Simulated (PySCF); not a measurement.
Stepwise substitution at one centre (Sn Br-OCH3). Isolated molecules, 0 K electronic values unless said otherwise. One relaxed conformer stands for each flexible species; it need not be the lowest. Strings in code marks are SMILES.

The S1 excitation (TDA) from two functionals at the same geometries (CAM-B3LYP-D3(BJ)/def2-SVP), both in PySCF: PBE-D3(BJ)/def2-TZVP and CAM-B3LYP-D3(BJ)/def2-TZVP. Excitations are Tamm–Dancoff values on a coarser integration grid. The basis has no diffuse functions, so Rydberg states are missing or too high.

```tsv
species	PBE-D3(BJ)/def2-TZVP (eV)	CAM-B3LYP-D3(BJ)/def2-TZVP (eV)
0 of 4 Br replaced by OCH3 (`[Br][Sn]([Br])([Br])[Br]`)	3.37	4.39
1 of 4 Br replaced by OCH3 (`C[O][Sn]([Br])([Br])[Br]` (C–O–Sn–Br torsion 61°))	3.11	4.53
2 of 4 Br replaced by OCH3 (`[Br][Sn]([O]C)([O]C)[Br]` (C–O–Sn–Br torsion -174°, Br–Sn–O–C torsion 65°))	3.36	4.77
3 of 4 Br replaced by OCH3	3.62	5.03
4 of 4 Br replaced by OCH3 (`C[O][Sn]([O]C)([O]C)[O]C`)	3.87	5.28
```

Over these rows, which are the whole series, with no instability flagged (it was tested for open shells, ions and some series alone), PBE minus CAM-B3LYP-D3(BJ): mean -1.33 eV, from -1.43 eV to -1.02 eV.
